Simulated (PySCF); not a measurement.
Molfile (atoms numbered from 1):
```
C3H8F3OPSi
     RDKit          3D

 17 16  0  0  0  0  0  0  0  0999 V2000
    1.9263   -1.1634    0.2886 C   0  0  0  0  0  0  0  0  0  0  0  0
    0.5542   -0.0462    0.6490 P   0  0  2  0  0  5  0  0  0  0  0  0
    0.3394    0.2770    2.0906 O   0  0  0  0  0  0  0  0  0  0  0  0
   -0.9225   -0.6301   -0.2148 C   0  0  0  0  0  0  0  0  0  0  0  0
   -2.4997    0.1020    0.5627 Si  0  0  0  0  0  4  0  0  0  0  0  0
    1.0437    1.4570   -0.3836 C   0  0  0  0  0  0  0  0  0  0  0  0
    2.2006    1.9608    0.0428 F   0  0  0  0  0  0  0  0  0  0  0  0
    1.1984    1.1167   -1.6747 F   0  0  0  0  0  0  0  0  0  0  0  0
    0.1210    2.4126   -0.3274 F   0  0  0  0  0  0  0  0  0  0  0  0
    2.0482   -1.3162   -0.7927 H   0  0  0  0  0  0  0  0  0  0  0  0
    1.7296   -2.1245    0.7852 H   0  0  0  0  0  0  0  0  0  0  0  0
    2.8439   -0.7300    0.7115 H   0  0  0  0  0  0  0  0  0  0  0  0
   -0.8566   -0.4033   -1.2909 H   0  0  0  0  0  0  0  0  0  0  0  0
   -0.9706   -1.7268   -0.1105 H   0  0  0  0  0  0  0  0  0  0  0  0
   -2.7538   -0.5354    1.8828 H   0  0  0  0  0  0  0  0  0  0  0  0
   -2.3818    1.5786    0.7013 H   0  0  0  0  0  0  0  0  0  0  0  0
   -3.6322   -0.2166   -0.3601 H   0  0  0  0  0  0  0  0  0  0  0  0
  2  1  1  1
  2  3  2  0
  2  4  1  0
  4  5  1  0
  2  6  1  0
  6  7  1  0
  6  8  1  0
  6  9  1  0
  1 10  1  0
  1 11  1  0
  1 12  1  0
  4 13  1  0
  4 14  1  0
  5 15  1  0
  5 16  1  0
  5 17  1  0
M  END
```

Geometry: PBE0-D3(BJ)/def2-SVP; GIAO shifts from PySCF, gas phase, non-relativistic, averaged over equivalent atoms.

At wB97X-D/pcSseg-1 (207 basis functions, 34 s wall time on 1 thread of an Intel Xeon 6975P-C, shared host):
```tsv
atoms	δ (ppm)
C6	128.9
C1	16.2
C4	9.2
P2	12.4
O3	104.7
Si5	-69.9
F7/F8/F9	-83.9
H15/H16/H17	4.11
H10/H11/H12	1.50
H13	1.01
H14	1.01
```

Shifts are taken against calculated references (same method and geometry level): 13C (σref 184.54) and 29Si (σref 352.93) and 1H (σref 31.38) against TMS; 31P (σref 307.18) against H3PO4; 17O (σref 333.19) vs H2O; 19F (σref 187.16) vs CFCl3.

Predict the values at PBE0/pcSseg-1 on the same geometry.

## Answers


```json
{"atoms": "C6", "δ at PBE0/pcSseg-1": "129.2", "change": "+0.3"}
{"atoms": "C1", "δ at PBE0/pcSseg-1": "15.8", "change": "-0.4"}
{"atoms": "C4", "δ at PBE0/pcSseg-1": "9.2", "change": "+0.0"}
{"atoms": "P2", "δ at PBE0/pcSseg-1": "11.4", "change": "-1.0"}
{"atoms": "O3", "δ at PBE0/pcSseg-1": "109.1", "change": "+4.4"}
{"atoms": "Si5", "δ at PBE0/pcSseg-1": "-71.4", "change": "-1.5"}
{"atoms": "F7/F8/F9", "δ at PBE0/pcSseg-1": "-90.2", "change": "-6.3"}
{"atoms": "H15/H16/H17", "δ at PBE0/pcSseg-1": "4.13", "change": "+0.02"}
{"atoms": "H10/H11/H12", "δ at PBE0/pcSseg-1": "1.50", "change": "+0.00"}
{"atoms": "H13", "δ at PBE0/pcSseg-1": "1.10", "change": "+0.09"}
{"atoms": "H14", "δ at PBE0/pcSseg-1": "1.08", "change": "+0.07"}
```

References, each an isolated molecule treated in the same way: 13C (σ = 184.41 ppm), 29Si (σ = 351.99 ppm), 1H (σ = 31.27 ppm) against TMS; 31P (σ = 310.13 ppm) vs H3PO4; H2O for 17O (σ = 334.56 ppm); 19F (σ = 177.25 ppm) vs CFCl3.

The largest change is at F7/F8/F9 (fluorine of a CF3 group). Cost: 207 basis functions, 31 s wall time on 1 thread of an Intel Xeon 6975P-C, shared host. The order of the carbon signals is the same at both levels.

Unscaled 19F shifts against computed CFCl3 carry errors that often reach 10 to 50 ppm. Experimental scales use liquid or dissolved standards, which lie at an offset from isolated H2O (liquid H2O: subtract about 36 ppm) and H3PO4.
